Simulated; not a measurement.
Nudged elastic band run: H8SeSiSn

The input (input.yaml):

```yaml
crystal:
  periodic: [false, false, false]
  atoms:
    - { symbol: Sn, position_ang: [-1.572694, -0.522117, -0.598959] }
    - { symbol: Si, position_ang: [0.415858, 1.108356, -0.870161] }
    - { symbol: H, position_ang: [-1.071287, -2.16206, -0.810269] }
    - { symbol: H, position_ang: [-2.304374, -0.358421, 0.958268] }
    - { symbol: H, position_ang: [-2.789403, -0.184439, -1.790575] }
    - { symbol: H, position_ang: [2.376579, -1.09174, 1.24043] }
    - { symbol: Se, position_ang: [1.158539, -1.260052, 2.07128] }
    - { symbol: H, position_ang: [0.627939, 1.912654, 0.385233] }
    - { symbol: H, position_ang: [0.16363, 2.074217, -2.000391] }
    - { symbol: H, position_ang: [1.686847, 0.360819, -1.17623] }
    - { symbol: H, position_ang: [1.308368, 0.122785, 2.591373] }
basis:
  gaussian: { orbitals: def2-SVP }
hamiltonian:
  xc: pbe
  dispersion: d4
neb:
  order_check: false
  images: 5
  f_tol: 0.03
  max_iterations: 60
  final_atoms:
    - { symbol: Sn, position_ang: [-1.72021564, -1.26059678, 0.40850174] }
    - { symbol: Si, position_ang: [1.50051004, 1.32066215, -0.97380553] }
    - { symbol: H, position_ang: [-2.10639859, -2.84545731, -0.15013598] }
    - { symbol: H, position_ang: [-3.06507132, -0.54528191, 1.22537469] }
    - { symbol: H, position_ang: [-1.21971653, -0.24952165, -0.90258529] }
    - { symbol: H, position_ang: [1.79454359, -0.14837342, -0.88918906] }
    - { symbol: Se, position_ang: [0.23833529, -1.59869986, 2.0363691] }
    - { symbol: H, position_ang: [0.73982789, 1.75260964, 0.24995974] }
    - { symbol: H, position_ang: [0.67744153, 1.61307972, -2.19719739] }
    - { symbol: H, position_ang: [2.78794613, 2.0942266, -1.04824299] }
    - { symbol: H, position_ang: [0.37279961, -0.13264519, 2.24094995] }
  initial_path:
    images:
      - { positions_ang: [[-1.572694, -0.522117, -0.598959], [0.415858, 1.108356, -0.870161], [-1.071287, -2.16206, -0.810269], [-2.304374, -0.358421, 0.958268], [-2.789403, -0.184439, -1.790575], [2.376579, -1.09174, 1.24043], [1.158539, -1.260052, 2.07128], [0.627939, 1.912654, 0.385233], [0.16363, 2.074217, -2.000391], [1.686847, 0.360819, -1.17623], [1.308368, 0.122785, 2.591373]] }
      - { positions_ang: [[-1.50150206, -0.5412284, -0.51290513], [0.56342824, 1.15599203, -0.86410384], [-1.00797332, -2.18733983, -0.65288648], [-2.30955885, -0.34620837, 0.99095411], [-2.73824513, -0.34255395, -1.71164893], [1.91842464, -0.74149047, 0.99371545], [0.96119013, -1.31867368, 1.9963074], [0.76440772, 2.01654307, 0.3305471], [0.17975242, 2.02621138, -1.990426], [1.81847378, 0.45158274, -1.23592288], [1.35160444, -0.17283251, 2.65636821]] }
      - { positions_ang: [[-1.43031013, -0.5603398, -0.42685126], [0.71099848, 1.20362806, -0.85804667], [-0.94465965, -2.21261967, -0.49550396], [-2.3147437, -0.33399574, 1.02364022], [-2.68708725, -0.50066891, -1.63272286], [1.46027027, -0.39124094, 0.7470009], [0.76384125, -1.37729535, 1.9213348], [0.90087643, 2.12043214, 0.2758612], [0.19587484, 1.97820577, -1.98046101], [1.95010056, 0.54234647, -1.29561576], [1.39484088, -0.46845003, 2.72136341]] }
      - { positions_ang: [[-1.35911819, -0.5794512, -0.34079739], [0.85856872, 1.25126409, -0.85198951], [-0.88134597, -2.2378995, -0.33812144], [-2.31992856, -0.3217831, 1.05632633], [-2.63592938, -0.65878386, -1.55379679], [1.00211591, -0.04099141, 0.50028635], [0.56649238, -1.43591703, 1.8463622], [1.03734515, 2.22432121, 0.2211753], [0.21199726, 1.93020015, -1.97049601], [2.08172734, 0.63311021, -1.35530864], [1.43807733, -0.76406754, 2.78635862]] }
      - { positions_ang: [[-1.479484, -0.80649973, -0.09103101], [1.07254916, 1.27439677, -0.89259485], [-1.28969684, -2.44041877, -0.27545962], [-2.56830948, -0.3962827, 1.11267578], [-2.16385843, -0.52236312, -1.33672629], [1.26625847, -0.07678541, 0.03712788], [0.45710668, -1.49017797, 1.90969783], [0.93817273, 2.06708402, 0.23077011], [0.36714535, 1.82449334, -2.04606314], [2.3171336, 1.120149, -1.25295342], [1.08298475, -0.55359342, 2.60455573]] }
      - { positions_ang: [[-1.59984982, -1.03354825, 0.15873536], [1.2865296, 1.29752946, -0.93320019], [-1.69804772, -2.64293804, -0.2127978], [-2.8166904, -0.47078231, 1.16902524], [-1.69178748, -0.38594239, -1.11965579], [1.53040103, -0.11257942, -0.42603059], [0.34772099, -1.54443891, 1.97303347], [0.83900031, 1.90984683, 0.24036493], [0.52229344, 1.71878653, -2.12163026], [2.55253986, 1.6071878, -1.15059821], [0.72789218, -0.3431193, 2.42275284]] }
      - { positions_ang: [[-1.72021564, -1.26059678, 0.40850174], [1.50051004, 1.32066215, -0.97380553], [-2.10639859, -2.84545731, -0.15013598], [-3.06507132, -0.54528191, 1.22537469], [-1.21971653, -0.24952165, -0.90258529], [1.79454359, -0.14837342, -0.88918906], [0.23833529, -1.59869986, 2.0363691], [0.73982789, 1.75260964, 0.24995974], [0.67744153, 1.61307972, -2.19719739], [2.78794613, 2.0942266, -1.04824299], [0.37279961, -0.13264519, 2.24094995]] }
```

Run as:

```bash
$ dft run input.yaml --threads 2 --pin off --max-ram 3072MiB --backend cpu --events-out ev --progress --plain --runs-dir out
```

Output, in part (warnings, iteration lines, the closing report on the highest movable image, with atoms numbered from 0):

```
NEB end point (image 0): max|allowed force component| = 2.745e-2 eV/Å (the criterion of neb.relax_end_points is 1.000e-2)
NEB end point (image 6): max|allowed force component| = 4.566e-3 eV/Å (the criterion of neb.relax_end_points is 1.000e-2)
NEB iter   1: max|band force component| = 6.573e0 eV/Å  barrier→ = 4.3097 eV  barrier← = 4.6475 eV  Δτ_max = 0.2000 Å  (200 SCF iters)
NEB iter   2: max|band force component| = 2.078e0 eV/Å  barrier→ = 2.1248 eV  barrier← = 2.4626 eV  Δτ_max = 0.1896 Å  (150 SCF iters)
NEB iter   3: max|band force component| = 1.215e0 eV/Å  barrier→ = 2.0534 eV  barrier← = 2.3911 eV  Δτ_max = 0.2000 Å  (139 SCF iters)
NEB iter   4: max|band force component| = 9.647e-1 eV/Å  barrier→ = 2.1651 eV  barrier← = 2.5028 eV  Δτ_max = 0.1989 Å  (140 SCF iters)
NEB iter   5: max|band force component| = 4.811e-1 eV/Å  barrier→ = 2.1213 eV  barrier← = 2.4591 eV  CI = image 3  Δτ_max = 0.2000 Å  (134 SCF iters)
NEB iter   6: max|band force component| = 4.866e-1 eV/Å  barrier→ = 1.8975 eV  barrier← = 2.2353 eV  CI = image 3  Δτ_max = 0.2000 Å  (133 SCF iters)
NEB iter   7: max|band force component| = 4.778e-1 eV/Å  barrier→ = 1.8606 eV  barrier← = 2.1983 eV  CI = image 3  Δτ_max = 0.1990 Å  (135 SCF iters)
NEB iter   8: max|band force component| = 3.648e-1 eV/Å  barrier→ = 1.7888 eV  barrier← = 2.1266 eV  CI = image 3  Δτ_max = 0.2000 Å  (134 SCF iters)
NEB iter   9: max|band force component| = 1.765e-1 eV/Å  barrier→ = 1.7197 eV  barrier← = 2.0575 eV  CI = image 3  Δτ_max = 0.1813 Å  (131 SCF iters)
NEB iter  10: max|band force component| = 1.501e-1 eV/Å  barrier→ = 1.7011 eV  barrier← = 2.0389 eV  CI = image 3  Δτ_max = 0.1369 Å  (133 SCF iters)
NEB iter  11: max|band force component| = 7.602e-2 eV/Å  barrier→ = 1.6956 eV  barrier← = 2.0334 eV  CI = image 3  Δτ_max = 0.1457 Å  (132 SCF iters)
NEB iter  12: max|band force component| = 1.330e-1 eV/Å  barrier→ = 1.6904 eV  barrier← = 2.0282 eV  CI = image 3  Δτ_max = 0.0735 Å  (134 SCF iters)
NEB iter  13: max|band force component| = 1.139e-1 eV/Å  barrier→ = 1.6823 eV  barrier← = 2.0201 eV  CI = image 3  Δτ_max = 0.0364 Å  (134 SCF iters)
NEB iter  14: max|band force component| = 9.380e-2 eV/Å  barrier→ = 1.6781 eV  barrier← = 2.0158 eV  CI = image 3  Δτ_max = 0.0727 Å  (137 SCF iters)
NEB iter  15: max|band force component| = 6.771e-2 eV/Å  barrier→ = 1.6679 eV  barrier← = 2.0056 eV  CI = image 3  Δτ_max = 0.0729 Å  (135 SCF iters)
NEB iter  16: max|band force component| = 5.590e-2 eV/Å  barrier→ = 1.6583 eV  barrier← = 1.9961 eV  CI = image 3  Δτ_max = 0.1451 Å  (134 SCF iters)
NEB iter  17: max|band force component| = 5.331e-2 eV/Å  barrier→ = 1.6463 eV  barrier← = 1.9841 eV  CI = image 3  Δτ_max = 0.1090 Å  (133 SCF iters)
NEB iter  18: max|band force component| = 4.811e-2 eV/Å  barrier→ = 1.6372 eV  barrier← = 1.9750 eV  CI = image 3  Δτ_max = 0.1251 Å  (134 SCF iters)
NEB iter  19: max|band force component| = 5.292e-2 eV/Å  barrier→ = 1.6319 eV  barrier← = 1.9696 eV  CI = image 3  Δτ_max = 0.0629 Å  (133 SCF iters)
NEB iter  20: max|band force component| = 1.229e-1 eV/Å  barrier→ = 1.6318 eV  barrier← = 1.9696 eV  CI = image 3  Δτ_max = 0.0312 Å  (132 SCF iters)
NEB iter  21: max|band force component| = 2.755e-2 eV/Å  barrier→ = 1.6291 eV  barrier← = 1.9669 eV  CI = image 3  Δτ_max = 0.0190 Å  (134 SCF iters)
NEB iter  22: max|band force component| = 2.457e-2 eV/Å  barrier→ = 1.6286 eV  barrier← = 1.9663 eV  CI = image 3  Δτ_max = 0.0228 Å  (29 SCF iters)
NEB iter  23: max|band force component| = 2.860e-2 eV/Å  barrier→ = 1.6284 eV  barrier← = 1.9661 eV  CI = image 3  Δτ_max = 0.0000 Å  (157 SCF iters)
Total energy: -79161.53797358 eV, -2909.1328629116 hartree
Atom 0 at    -1.306401    -0.690737     0.091599 Å, force     0.008764     0.010578     0.012027 eV/Å
Atom 1 at     0.881829     1.015712    -0.907715 Å, force     0.006380    -0.012221    -0.010520 eV/Å
Atom 2 at    -1.221194    -2.085459    -0.914792 Å, force     0.001510     0.004810     0.001532 eV/Å
Atom 3 at    -2.272849    -0.866204     1.520328 Å, force     0.000554    -0.003472    -0.004384 eV/Å
Atom 4 at    -2.036571     0.659603    -0.761891 Å, force    -0.005244    -0.003992    -0.001860 eV/Å
Atom 5 at     0.937903    -0.352899     0.323402 Å, force    -0.005394     0.019493     0.014467 eV/Å
Atom 6 at     1.038367    -1.558687     1.697946 Å, force     0.003325    -0.014399    -0.006430 eV/Å
Atom 7 at     0.381716     2.326772    -0.355619 Å, force    -0.000372    -0.008844     0.004425 eV/Å
Atom 8 at     0.384322     0.862745    -2.324012 Å, force     0.000803     0.004611    -0.003700 eV/Å
Atom 9 at     2.391669     1.077061    -0.955894 Å, force    -0.004176    -0.001480    -0.000491 eV/Å
Atom 10 at     0.821210    -0.387906     2.586648 Å, force    -0.006150     0.004916    -0.005066 eV/Å
Dipole moment:    -0.231056     0.044000    -0.006698 e Å
```

The forces met the threshold. The band force fell under the threshold earlier too, but the program's further tests of the path sent the band on. Neighbouring images differ by up to 1.7 eV, so the band resolves the path poorly. A vibrational analysis at the climbing image gives one clearly imaginary mode, 1015i cm⁻¹: a first-order saddle point. The orbitals stay closed-shell, which can raise the energy where a bond breaks towards radicals; this wasn't checked here.

Final band (atoms are numbered from 1 in the order of the input):

| image | path coordinate (Å) | energy (kcal/mol) | Sn1–Si2 (Å) | H6–Se7 (Å) | Sn1–Se7 (Å) |
| --- | --- | --- | --- | --- | --- |
| 0 | 0.00 | 0.0 | 2.59 | 1.48 | 3.89 |
| 1 | 1.42 | 0.8 | 2.59 | 1.48 | 3.94 |
| 2 | 2.83 | 6.0 | 2.61 | 1.49 | 3.66 |
| 3 | 4.25 | 37.6 | 2.95 | 1.83 | 2.97 |
| 4 | 5.64 | -1.4 | 3.69 | 2.60 | 2.60 |
| 5 | 7.02 | -7.5 | 4.36 | 3.31 | 2.57 |
| 6 | 8.40 | -7.8 | 4.35 | 3.62 | 2.57 |

Run time: 4.2 min on 2 threads of Arm Neoverse V1, on a shared host, peak memory 0.17 GiB.
